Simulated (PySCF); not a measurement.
An unknown gives this computed stick spectrum. Level of theory: TDDFT PBE0/def2-SVPD, vertical, gas phase, core orbitals frozen in the response in PySCF 2.14.0, density-fitted response routines. Geometries: GFN2-xTB, one conformer each.

```json
{"state": "S1", "λ (nm)": "188.1", "f": "0.016"}
{"state": "S2", "λ (nm)": "183.3", "f": "0.026"}
{"state": "S3", "λ (nm)": "177.0", "f": "0.191"}
{"state": "S4", "λ (nm)": "169.5", "f": "0.081"}
{"state": "S5", "λ (nm)": "156.7", "f": "0.015"}
{"state": "S6", "λ (nm)": "152.1", "f": "0.021"}
{"state": "S7", "λ (nm)": "151.6", "f": "0.016"}
{"state": "S8", "λ (nm)": "149.2", "f": "0.076"}
```

Triplets computed (Tamm–Dancoff): 5.66, 5.73, 6.46 eV.

Orbital energies (eV): HOMO-3 -10.36, HOMO-2 -9.91, HOMO-1 -9.36, HOMO -7.84, LUMO 0.02, LUMO+1 0.17, LUMO+2 0.29.

**Question.** Which structure fits?
A. `FC1([SiH3])CCC1`
B. `CP([SiH3])C(F)(F)F`
C. `FC(F)(F)C[SiH2]P`
D. `O=P1(C(F)(F)F)CC1`

**Answer.** C. Its S1 lies at 6.59 eV; the nearest of the others has S1 at 6.31 eV. S1 is HOMO→LUMO+1 (73%), HOMO→LUMO+2 (23%). Löwdin shares by element: HOMO phosphorus 65%, silicon 14%, hydrogen 14% or more; LUMO phosphorus 28%, silicon 28%, hydrogen 14% or more (atoms not listed hold the other 30%). At the same level the other candidates give, for their lowest levels:
- `O=P1(C(F)(F)F)CC1`: 196 nm (f 0.007); 175 nm (f 0.006); 172 nm (f 0.005); 167 nm (f 0.125); 166 nm (f 0.005); T1 5.81 eV; HOMO -8.01, LUMO -0.01 eV
- `FC1([SiH3])CCC1`: 175 nm (f 0.031); 166 nm (f 0.021); 160 nm (f 0.000); 157 nm (f 0.152); 155 nm (f 0.020); T1 6.62 eV; HOMO -7.87, LUMO 0.38 eV
- `CP([SiH3])C(F)(F)F`: 208 nm (f 0.015); 193 nm (f 0.174); 179 nm (f 0.023); 175 nm (f 0.006); 172 nm (f 0.023); T1 5.02 eV; HOMO -7.50, LUMO -0.15 eV

Shape of the structure used: `[F:1][C:2]([F:3])([F:4])[CH2:5][SiH2:6][PH2:7]`: F1–C2–C5–Si6 -61°, C2–C5–Si6–P7 -177°, H–P7–Si6–C5 -87°, H–P7–Si6–C5 180°.

Cost: 4 timed runs behind this (TDDFT PBE0/def2-SVPD; inputs of 12 to 15 atoms) took 22 to 75 s of wall time each, on one thread of various Arm Neoverse and Intel Xeon processors (where recorded). Some hosts were shared with other jobs, which can slow a run.
